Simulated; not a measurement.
All-electron atom: At70+ in [Ne] 3s2 3p3. Calculated with a radial shooting solver on a logarithmic mesh with Libxc functionals: Dirac Kohn-Sham, PBE, spin-unpolarised, spherical densities, finite nucleus; open shells fill j = l - 1/2 first; Fermi nuclear charge, rms radius 5.5391 fm.

Spin-orbit splittings of the eigenvalues, e(l+1/2) - e(l-1/2), with zeta = 2 splitting/(2l+1) and mean radii in bohr:

| shell | occ. | splitting (eV) | zeta (eV) | <r> j=l-1/2 | <r> j=l+1/2 |
|---|---|---|---|---|---|
| 2p | 6 | 2658 | 1772 | 0.05138 | 0.06038 |
| 3p | 3 | 713.2 | 475.5 | 0.1437 | 0.1572 |

Cost: the calculation behind this took 0.04 s of wall time on one thread (processor not recorded).
